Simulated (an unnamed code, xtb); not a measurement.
# Relative energy of two isomers of C3H4N2SSe

We compare I, `C[Se]c1ncsn1`, a singlet, with II, `CSc1cn[se]n1`, a singlet. Both are isolated molecules in the gas phase, relaxed with PBE-D3(BJ)/def2-SVP; the shapes shown needn't be the lowest conformers.

I (Å):

```xyz
11

C    -0.6229   -2.6101   -0.8537
C     1.2325   -1.0912    0.7738
C     0.8803    1.0614    0.7258
N     0.4431   -0.0863    0.2599
N     2.2353   -0.7969    1.5934
S     2.2488    0.8724    1.7810
Se    0.9094   -2.9158    0.3273
H    -0.9370   -3.6110   -1.2053
H    -1.4424   -2.1245   -0.2951
H    -0.3237   -1.9791   -1.7091
H     0.4346    2.0374    0.4790
```

II (Å):

```xyz
11

C    -0.6604   -0.0266   -1.0022
C     0.5095    0.8390    1.3210
C     1.5241    1.1417    2.3254
N     1.1131    1.6954    3.4430
N    -0.7395    1.1470    1.6187
S     0.9689    0.0954   -0.2095
Se   -0.7017    1.8855    3.2951
H    -1.1083    0.9780   -1.1211
H    -0.4871   -0.4891   -1.9919
H    -1.3382   -0.6578   -0.3970
H     2.5981    0.9284    2.1855
```

Energies in hartree; the thermal terms are from GFN2-xTB frequencies at re-optimised GFN2-xTB minima (ideal gas, soft modes damped towards free rotors, one conformer each, 298.15 K, 1 atm) and include the zero-point energy:

|  | I | II |
| --- | --- | --- |
| E, CCSD(T)/def2-SVP | −3022.735427 | −3022.725368 |
| E, MP2/def2-SVP | −3022.658392 | −3022.649181 |
| E, MP2/def2-TZVPP | −3023.603294 | −3023.594357 |
| zero-point energy | 0.068427 | 0.068711 |
| H(298 K) − E | 0.077031 | 0.077226 |
| G(298 K) − E | 0.034683 | 0.035152 |

**Question.** Correct the CCSD(T) difference for the basis set by the MP2 change, then work out ΔE, ΔE₀, ΔH and ΔG for I → II in kJ/mol (1 Eh = 2625.50 kJ/mol) and the equilibrium ratio [II]/[I].

**Answer.** 1. Differences II − I: CCSD(T) +0.010059, MP2 in the small set +0.009211, MP2 in the large set +0.008937 Eh.
2. ΔE = +0.010059 + (+0.008937 − (+0.009211)) = +0.009785 Eh = +25.69 kJ/mol.
3. ΔE₀ = ΔE + ΔZPE = +0.009785 + (+0.000284) Eh = +26.44 kJ/mol.
4. ΔH = ΔE + (+0.000195) Eh = +26.20 kJ/mol.
5. ΔG = ΔE + (+0.000469) Eh = +26.92 kJ/mol, so ΔS = (ΔH − ΔG)/T = −2.4 J/(mol K).
6. kT = 0.9442 mEh, so K = [II]/[I] = exp(−ΔG/kT) = exp(−10.86) ≈ 1.9 × 10^−5.

Structure I is favoured at this temperature. An error of 4 kJ/mol in ΔG would change K by a factor of 5. Mirror images and further conformers aren't counted.

As drawn, II has 2 C–S, 1 C∷C, 2 N∷Se in place of 2 C–Se, 1 C∷N, 1 C∷S, 1 N∷S (∷ is an aromatic bond).

Other levels gave ΔE = +12.9 (GFN2-xTB); +27.1 (HF/STO-3G, GFN2-xTB geometries); +26.9 (r2SCAN-D4/def2-SVP, GFN2-xTB geometries); +20.7 (PBE-D3(BJ)/def2-SVP); +44.8 (HF/def2-SVP); +24.2 (MP2/def2-SVP); +26.4 (CCSD(T)/def2-SVP) kJ/mol. The correlated steps freeze 19 core orbitals; the filled d shell of Se is correlated, in a basis made for valence electrons. Programs: unnamed code, xtb 6.7.1.

Wall-clock times with 11 atoms in the input: unnamed code (10 runs), 0.3 to 35 s each. They ran on 4 threads of Arm Neoverse V1. The times give a sense of scale. The hosts were shared with other jobs. The unnamed code was a development build.
